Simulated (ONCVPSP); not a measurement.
Varying the ONCV potential for Po (Z = 84)

Base potential:

ONCVPSP 4.0.1 input, shortened (lines: element, Z, core and valence counts, functional; n l f; lmax; l rc ep ncon nbas qcut; lloc lpopt rc5 dvloc0; l nproj debl; icmod fcfact rcfact), PBE, scalar-relativistic:

```
  Po 84.00   12    3        4      upf
    1    0    2.00
    2    0    2.00
    2    1    6.00
    3    0    2.00
    3    1    6.00
    3    2   10.00
    4    0    2.00
    4    1    6.00
    4    2   10.00
    4    3   14.00
    5    0    2.00
    5    1    6.00
    5    2   10.00
    6    0    2.00
    6    1    3.00
    2
    0    1.85    0.00    4    8    3.40
    1    2.00    0.00    4    7    3.50
    2    1.80    0.00    4    9    8.80
    4    5    1.30    3.00
    0    1    2.80
    1    1    0.40
    2    2    1.60
    3    2.00    1.50
```

All-electron outer shells of the reference configuration (PBE, scalar-relativistic, ld1.x):

```json
{"shell": "5s", "level (eV)": "-180.49", "outermost node (bohr)": "0.43", "outermost maximum (bohr)": "0.76"}
{"shell": "5p", "level (eV)": "-114.76", "outermost node (bohr)": "0.47", "outermost maximum (bohr)": "0.83"}
{"shell": "5d", "level (eV)": "-41.77", "outermost node (bohr)": "0.50", "outermost maximum (bohr)": "0.99"}
{"shell": "6s", "level (eV)": "-24.98", "outermost node (bohr)": "0.96", "outermost maximum (bohr)": "1.77"}
{"shell": "6p", "level (eV)": "-12.97", "outermost node (bohr)": "1.10", "outermost maximum (bohr)": "2.24"}
```

Cutoffs, loose and tight: the cutoffs (Ha) at which the residual kinetic energy of the hardest occupied pseudo-wave falls to 1 and 0.1 mHa per electron. They do not see the model core or the augmentation charge, which bear on the density cutoff. Test errors are all-electron minus pseudo excitation energies from the reference, over the configurations 5d10 6s2 6p4; 5d10 6s2 6p2; 5d10 6s2 6p1; 5d10 6s0 6p6. A dash means not determined; rows that change the core or the reference have their own tests. The largest error is taken over the tests solved by every variant that gives reliable tests at all: 5d10 6s0 6p6; 5d10 6s2 6p2; 5d10 6s2 6p4.

A true bound ghost makes a file unfit for plane-wave use even where its test errors are small: the radial tests pick states by their node count and pass the ghost by.

```tsv
change	outcome	cutoff, loose	cutoff, tight	bound ghosts	GHOST(+) flags above zero	largest test error (meV)
base	generated	27 Ha	46 Ha	s, p	none	-38
s: qcut 2.2; p: qcut 2.2; d: qcut 5.6	generated	83 Ha	99 Ha	s, p	none	-57
s: qcut 2.6; p: qcut 2.7; d: qcut 6.7	generated	44 Ha	63 Ha	s, p	none	-48
s: qcut 3.1; p: qcut 3.2; d: qcut 8	generated	37 Ha	49 Ha	s, p	none	-41
s: qcut 3.6; p: qcut 3.7; d: qcut 9.2	failed: ERROR pspot: first pseudo wave function has node, program will stop	–	–	–	–	–
s: qcut 3.9; p: qcut 4; d: qcut 10.1	failed: ERROR pspot: first pseudo wave function has node, program will stop	–	–	–	–	–
s: qcut 4.3; p: qcut 4.5; d: qcut 11.2	failed: ERROR pspot: first pseudo wave function has node, program will stop	–	–	–	–	–
s: qcut 4.9; p: qcut 5; d: qcut 12.7	failed: ERROR pspot: first pseudo wave function has node, program will stop	–	–	–	–	–
```

Run times: 8 timed runs behind this (4 unconverged or failed) lasted 0.28 to 4.7 s of wall time each (median 2.3 s), on one thread (processor not recorded).
